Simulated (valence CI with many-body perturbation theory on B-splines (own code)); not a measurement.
Results of a calculation; reference values are marked as such.
**Energy levels of Fl100+**

Method: relativistic CI+MBPT: four valence electrons over a frozen Dirac-Fock core [Ne], a basis of 11 s, 11 p, 10 d, 8 f, 5 g, 2 h functions for each j, with the one-electron correlation potential Σ1, the two-electron term Σ2, the three-electron term Σ3, Breit, model QED; selected CI, second order for the rest, scaled by the run's own slope (own B-spline code, finite nucleus).

No measured spectrum was set against this ion. As an estimate, large intervals hold to a few tenths of a per cent, small ones and those within an open d or f shell to about a per cent. Among the levels kept, up to 1000 cm⁻¹ of a level comes from second order outside the variational space, and about a tenth of that is noise between levels of different J, which matters for small intervals. The start configuration was taken from a lighter ion of the sequence.

Levels 46 to 90 of 195, with energies above the lowest level, (3s^2 3p1/2^2) J=0. "Leading %" is the weight of the configuration and term that name the level; weights of strongly mixed levels are sums over their largest components and can fall short. In the jj column 3d3/2^4 stands for four electrons in 3d with j = 3/2.

| No. | Configuration | Term | J | E (Ry) | Leading % | Leading jj | Second component | g |
| --- | --- | --- | --- | --- | --- | --- | --- | --- |
| 46 | 3s²3p3d | ³D° | 3 | 563.63 | 68 | 3s^2 3p3/2 3d5/2 (99 %) | 29 % 3s²3p3d ¹F° | 1.199 |
| 47 | 3s3p3d² | ⁵G° | 2 | 564.79 | 30 | 3s 3p1/2 3d3/2^2 (68 %) | 22 % 3s3p3d² ³F° | 0.724 |
| 48 | 3s²3p3d | ¹P° | 1 | 565.18 | 60 | 3s^2 3p3/2 3d5/2 (99 %) | 28 % 3s²3p3d ³P° | 1.061 |
| 49 | 3p³3d | ³P° | 0 | 567.40 | 45 | 3p1/2^2 3p3/2 3d3/2 (69 %) | 16 % 3p³3d ⁵D° |  |
| 50 | 3s3p3d² | ³G° | 3 | 567.72 | 12 | 3s 3p1/2 3d3/2^2 (61 %) | 12 % 3s3p3d² ⁵G° | 0.975 |
| 51 | 3s3p3d² | ⁵G° | 2 | 567.91 | 21 | 3p1/2^2 3p3/2 3d3/2 (52 %) | 14 % 3p³3d ³D° | 0.817 |
| 52 | 3p³3d | ³D° | 1 | 568.39 | 29 | 3p1/2^2 3p3/2 3d3/2 (84 %) | 23 % 3p³3d ³P° | 1.001 |
| 53 | 3p³3d | ³F° | 3 | 570.02 | 16 | 3p1/2^2 3p3/2 3d3/2 (60 %) | 14 % 3p³3d ³G° | 1.003 |
| 54 | 3s3p3d² | ³D° | 1 | 573.87 | 33 | 3s 3p1/2 3d3/2^2 (98 %) | 19 % 3s3p3d² ⁵F° | 0.808 |
| 55 | 3s3p3d² | ³P° | 0 | 573.93 | 38 | 3s 3p1/2 3d3/2^2 (69 %) | 28 % 3s3p3d² ⁵D° |  |
| 56 | 3s3p3d² | ³D° | 1 | 574.90 | 25 | 3s 3p1/2 3d3/2^2 (85 %) | 14 % 3s3p3d² ³P° | 1.024 |
| 57 | 3s3p3d² | ³D° | 2 | 575.45 | 16 | 3s 3p1/2 3d3/2^2 (84 %) | 12 % 3s3p3d² ⁵F° | 1.089 |
| 58 | 3s3p²3d | ⁵D | 4 | 579.94 | 45 | 3s 3p1/2 3p3/2 3d5/2 (99 %) | 34 % 3s3p²3d ⁵F | 1.353 |
| 59 | 3s3p²3d | ³P | 2 | 582.64 | 34 | 3s 3p1/2 3p3/2 3d5/2 (97 %) | 17 % 3s3p²3d ⁵P | 1.338 |
| 60 | 3s3p²3d | ³G | 5 | 582.71 | 65 | 3s 3p1/2 3p3/2 3d5/2 (100 %) | 35 % 3s3p²3d ⁵F | 1.231 |
| 61 | 3s3p²3d | ⁵P | 3 | 583.78 | 36 | 3s 3p1/2 3p3/2 3d5/2 (99 %) | 32 % 3s3p²3d ³F | 1.312 |
| 62 | 3s3p²3d | ³D | 3 | 585.06 | 59 | 3s 3p1/2 3p3/2 3d5/2 (96 %) | 15 % 3s3p²3d ³F | 1.239 |
| 63 | 3s3p²3d | ³P | 1 | 585.63 | 31 | 3s 3p1/2 3p3/2 3d5/2 (100 %) | 28 % 3s3p²3d ³D | 1.162 |
| 64 | 3s3p²3d | ³F | 4 | 585.74 | 43 | 3s 3p1/2 3p3/2 3d5/2 (96 %) | 30 % 3s3p²3d ¹G | 1.152 |
| 65 | 3s3p²3d | ¹D | 2 | 586.25 | 34 | 3s 3p1/2 3p3/2 3d5/2 (98 %) | 16 % 3s3p²3d ³P | 1.078 |
| 66 | 3s3p²3d | ³D | 3 | 586.92 | 32 | 3s 3p1/2 3p3/2 3d5/2 (85 %) | 15 % 3s3p²3d ¹F | 1.158 |
| 67 | 3s3p²3d | ³F | 4 | 587.07 | 50 | 3s 3p1/2 3p3/2 3d5/2 (85 %) | 21 % 3s3p²3d ³G | 1.135 |
| 68 | 3s3p²3d | ³P | 1 | 587.48 | 21 | 3s 3p1/2 3p3/2 3d5/2 (85 %) | 16 % 3s3p²3d ¹P | 1.074 |
| 69 | 3s3p²3d | ¹D | 2 | 589.02 | 14 | 3s 3p1/2 3p3/2 3d5/2 (74 %) | 14 % 3s3p²3d ³P | 1.159 |
| 70 | 3s3p²3d | ¹F | 3 | 589.21 | 21 | 3s 3p1/2 3p3/2 3d5/2 (83 %) | 20 % 3s3p²3d ³F | 1.103 |
| 71 | 3s3p²3d | ³D | 1 | 589.24 | 27 | 3s 3p1/2 3p3/2 3d5/2 (93 %) | 25 % 3s3p²3d ¹P | 1.143 |
| 72 | 3s3p²3d | ³P | 0 | 589.44 | 55 | 3s 3p1/2 3p3/2 3d5/2 (98 %) | 41 % 3s3p²3d ¹S |  |
| 73 | 3s3p²3d | ³D | 2 | 590.56 | 32 | 3s 3p1/2 3p3/2 3d5/2 (99 %) | 27 % 3s3p²3d ³P | 1.146 |
| 74 | 3s²3d² | ³F | 3 | 593.98 | 64 | 3s^2 3d3/2 3d5/2 (64 %) | 12 % 3s3p²3d ³F | 1.051 |
| 75 | 3s²3d² | ¹G | 4 | 594.87 | 63 | 3s^2 3d3/2 3d5/2 (81 %) | 18 % 3s²3d² ³F | 1.033 |
| 76 | 3s²3d² | ³P | 2 | 595.08 | 36 | 3s^2 3d3/2 3d5/2 (71 %) | 18 % 3s²3d² ¹D | 1.138 |
| 77 | 3p²3d² | ³F | 2 | 595.62 | 41 | 3p1/2^2 3d3/2^2 (99 %) | 20 % 3p²3d² ⁵G | 0.756 |
| 78 | 3s²3d² | ³P | 1 | 595.72 | 77 | 3s^2 3d3/2 3d5/2 (77 %) | 8 % 3s3p²3d ³P | 1.450 |
| 79 | 3p²3d² | ³P | 0 | 599.12 | 59 | 3p1/2^2 3d3/2^2 (99 %) | 23 % 3p²3d² ⁵D |  |
| 80 | 3s3p3d² | ⁵G° | 3 | 610.28 | 30 | 3s 3p1/2 3d3/2 3d5/2 (94 %) | 20 % 3s3p3d² ⁵F° | 1.081 |
| 81 | 3p³3d | ³F° | 4 | 610.69 | 29 | 3p1/2^2 3p3/2 3d5/2 (58 %) | 13 % 3p³3d ⁵D° | 1.156 |
| 82 | 3s3p3d² | ⁵D° | 2 | 610.78 | 18 | 3s 3p1/2 3d3/2 3d5/2 (85 %) | 11 % 3s3p3d² ⁵P° | 1.203 |
| 83 | 3s3p3d² | ⁵D° | 1 | 611.60 | 36 | 3s 3p1/2 3d3/2 3d5/2 (98 %) | 33 % 3s3p3d² ⁵P° | 1.739 |
| 84 | 3s3p3d² | ⁵G° | 4 | 611.92 | 29 | 3s 3p1/2 3d3/2 3d5/2 (78 %) | 20 % 3s3p3d² ³G° | 1.118 |
| 85 | 3p³3d | ³D° | 2 | 612.88 | 20 | 3p1/2^2 3p3/2 3d5/2 (69 %) | 15 % 3p³3d ³P° | 1.164 |
| 86 | 3s3p3d² | ³G° | 5 | 614.10 | 32 | 3s 3p1/2 3d3/2 3d5/2 (100 %) | 31 % 3s3p3d² ³H° | 1.076 |
| 87 | 3p³3d | ³D° | 3 | 614.19 | 21 | 3p1/2^2 3p3/2 3d5/2 (62 %) | 9 % 3p³3d ¹F° | 1.189 |
| 88 | 3s3p3d² | ³G° | 3 | 614.22 | 42 | 3s 3p1/2 3d3/2 3d5/2 (100 %) | 17 % 3s3p3d² ³F° | 0.980 |
| 89 | 3s3p3d² | ³H° | 4 | 614.67 | 45 | 3s 3p1/2 3d3/2 3d5/2 (95 %) | 22 % 3s3p3d² ¹G° | 0.920 |
| 90 | 3s3p3d² | ³D° | 2 | 615.17 | 25 | 3s 3p1/2 3d3/2 3d5/2 (98 %) | 11 % 3s3p3d² ¹D° | 1.011 |

Where two levels of one J and parity lie close, their mixing, g and order are uncertain.

The run behind this took 1.9 min on one thread of Arm Neoverse V2. The host was shared, so the time is rough.
